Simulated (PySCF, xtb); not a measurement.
C4H5NSi, SMILES N#CC1=CC[SiH2]1.

GFN2-xTB in xtb at its own geometry gives an orbital gap of 3.50 eV and a dipole moment of 5.07 D.

Geometry: B3LYP-D3(BJ)/def2-SVP. The structure was generated by enumeration, and PubChem lists no compound with its InChIKey, so it may never have been made.

**Question.** What does HF/def2-TZVP (PySCF) give? (An estimate is asked for; the answer gives what the named calculation found.)

**Answer.** gap 12.55 eV (levels -10.37 and 2.18 eV), dipole 5.16 D.
